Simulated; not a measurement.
`F/C(Cl)=C\C(F)F` → `F[C]F` + `C=C(F)Cl` at 298.15 K and 1 bar (formal loss of a carbene).

Isolated molecules relaxed with PBE0-D4/def2-TZVP; ΔE leaves out vibrations. CCSD(T)/CBS is the MP2 limit (def2-TZVPP, def2-QZVPP) plus CCSD(T) − MP2 in def2-TZVPP, frozen cores. This one scheme is used for every species. One conformer a species, not always the lowest.

| species | CCSD(T)/CBS energy (Eh) | H − E (kJ/mol) | S (J/(mol·K)) |
| --- | --- | --- | --- |
| `F/C(Cl)=C\C(F)F` | -874.47324 | 149.4 | 355.6 |
| `F[C]F` | -237.54028 | 28.9 | 240.6 |
| `C=C(F)Cl` | -636.83922 | 105.6 | 281.9 |

H − E and S are ideal-gas, rigid-rotor, harmonic terms from PBE0-D4/def2-TZVP, for one conformer and one mirror image of each species. 1 Eh = 2625.50 kJ/mol, R = 8.31446 J/(mol·K).

**Question.** By hand: ΔE, ΔH, ΔS and ΔG.

**Answer.** ΔE = (-237.54028) + (-636.83922) − (-874.47324) = 0.09374 Eh = 246.1 kJ/mol. Δ(H − E) = 28.9 + 105.6 − 149.4 = -14.9, so ΔH = 231.2 kJ/mol. ΔS = 240.6 + 281.9 − 355.6 = 166.9 J/(mol·K). ΔG = 231.2 − 298.15 × (166.9)/1000 = 181.4 kJ/mol.

**Question.** By hand: the equilibrium constant, and the temperature at which ΔG would vanish if ΔH and ΔS stayed fixed.

**Answer.** log₁₀ K = −ΔG/(RT ln 10) = -31.8. ΔG = 0 at ΔH/ΔS = 1385 K.

The number of gas molecules changes by +1, which sets the sign of ΔS. A doubt of 5 kJ/mol in ΔE shifts log₁₀ K by 0.9 here. Other conformers and mirror images would add mixing entropy, several J/(mol·K) or more a flexible species. Modes under 60 cm⁻¹, often nearly free rotors, make the harmonic entropy too high. These are equilibria of isolated gas molecules and say nothing of rates. Largest T1 diagnostic: 0.017 (customary marks: 0.02 for closed shells, 0.045 for open ones).

Wall times of runs on species here (3 to 9 atoms): PBE0-D4/def2-TZVPP single point (3 runs), 0.77 to 3.7 s each; CCSD(T)/def2-TZVPP single point (3 runs), 2.6 s to 5.4 min each; MP2/def2-QZVPP single point (2 runs), 21 to 22 s each; PBE0-D4/def2-TZVP vibrational analysis (3 runs), 4.8 s to 2.5 min each. They ran on 2 to 4 threads of AMD EPYC 7R13 (where recorded). Some hosts were shared, and the program was a development build.
